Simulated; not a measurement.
Exchange energies: the exact (Fock) value of the Kohn-Sham orbitals and density-functional approximations, as 100 (|E| - |E exact|)/|E exact|, negative where the magnitude is too small. Species: Yb [Xe] 4f14 6s2; Md41+ [Kr] 4d10 4f14; Lu2+ [Xe] 4f14 6s1; Fr+ [Rn]. Calculated with a radial shooting solver on a logarithmic mesh with Libxc functionals: non-relativistic Kohn-Sham, PBE, spin-polarised, spherical densities, point nucleus. Every spin shell is full or empty, so the densities are truly spherical. Functionals are evaluated on that one density, not self-consistently.

| functional | Yb | Md41+ | Lu2+ | Fr+ |
|---|---|---|---|---|
| exact (hartree) | -275.800 | -448.406 | -282.129 | -394.255 |
| LDA | -3.79 | -3.96 | -3.82 | -3.71 |
| B88 | +0.35 | -0.13 | +0.30 | +0.02 |
| PBEsol | -1.63 | -1.95 | -1.67 | -1.78 |
| revPBE | +0.02 | -0.42 | -0.03 | -0.30 |
| PW91 | +0.33 | -0.18 | +0.27 | 0.00 |
| OPTX | +2.00 | +1.92 | +1.97 | +1.94 |
| WC | -0.39 | -0.84 | -0.44 | -0.64 |
| AM05 | -3.57 | -3.69 | -3.59 | -3.53 |
| SOGGA | -1.64 | -1.97 | -1.68 | -1.79 |
| B86b | +0.29 | -0.21 | +0.24 | -0.05 |
| EV93 | -0.19 | -0.55 | -0.25 | -0.59 |
| revTPSS | -0.65 | -1.07 | -0.70 | -0.94 |
| r2SCAN | +0.05 | -0.36 | +0.01 | -0.23 |
| Tao-Mo | -0.57 | -1.02 | -0.62 | -0.87 |
| MVS | +0.25 | -0.09 | +0.21 | +0.03 |

Time and hardware: 4 timed runs behind this took 0.19 to 0.3 s of wall time each, on one thread of Arm Neoverse V2. The hosts were shared, so the times are rough.
